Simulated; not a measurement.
Consider the silylene formation by 1,1-elimination: `C[SiH2]BO` → `BO` + `C[SiH]`.

Calculated with an electronic-structure code (gas phase, PBE0-D4/def2-TZVP geometries, no zero-point term in ΔE). CCSD(T)/CBS is the MP2 limit (def2-TZVPP, def2-QZVPP) plus CCSD(T) − MP2 in def2-TZVPP, frozen cores. This one scheme is used for every species. DFT in def2-TZVPP. B3LYP here is the variant with VWN-RPA as its local correlation; programs differ in this. HSE06 is defined as in plane-wave codes. Each species was taken in one conformer, which may not be the lowest.

| level | ΔE (kJ/mol) | difference from CCSD(T)/CBS |
| --- | --- | --- |
| revPBE-D4 | 211.5 | 3.0 |
| B3LYP-D4 | 203.8 | -4.7 |
| r2SCAN0-D4 | 229.5 | 21.0 |
| HSE06-D4 | 223.9 | 15.4 |
| CAM-B3LYP-D4 | 210.8 | 2.3 |
| ωB97X-V | 220.7 | 12.2 |
| ωB97M-V | 202.1 | -6.4 |
| revPBE | 196.4 | -12.1 |
| r2SCAN | 226.6 | 18.1 |
| BHLYP | 202.1 | -6.4 |
| RPA@PBE/def2-TZVPP | 188.7 | -19.8 |
| MP2/def2-SVP | 210.6 | 2.1 |
| CCSD(T)/def2-SVP | 197.1 | -11.4 |
| MP2/def2-QZVPP | 218.0 | 9.5 |
| HF/CBS(def2) | 186.9 | -21.6 |
| CCSD/CBS(def2) | 204.8 | -3.7 |
| CCSD(T)/CBS | 208.5 | 0 |

Largest T1 diagnostic among the species: 0.014.

In def2-TZVPP, CCSD(T) changes the Hartree–Fock value by +16.6 kJ/mol (the triples alone add +3.7 kJ/mol) and MP2 changes it by +28.2 kJ/mol. From PBE to PBE0 (25 % exact exchange), in def2-TZVPP and without D4, ΔE moves by +7.4 kJ/mol. The D4 term adds +10.9 kJ/mol with B3LYP and +6.1 kJ/mol with PBE0; it sums over pairs of atoms, weighted by their polarisabilities, and B3LYP, whose exchange is more repulsive, gets the larger term.

CCSD(T)/CBS has its own doubt, a few kJ/mol and more with outer-core shells, so smaller differences from it don't rank the levels.

Wall times of runs on species here (5 to 11 atoms): CCSD(T)/def2-SVP single point (3 runs), 0.3 to 4.3 s each; HSE06-D4/def2-TZVPP single point (2 runs), 0.86 to 1.1 s each; B3LYP-D4/def2-TZVPP single point (3 runs), 0.85 to 6 s each; B97M-V/def2-TZVPP single point (3 runs), 2.5 to 13 s each; PBE0-D4/def2-TZVP relaxation (3 runs), 3.9 to 31 s each; CCSD(T)/def2-QZVPP single point (2 runs), 37 s to 3.9 min each. They ran on 2 threads of Arm Neoverse V1 (where recorded). Some hosts were shared with other jobs. The program was a development build.
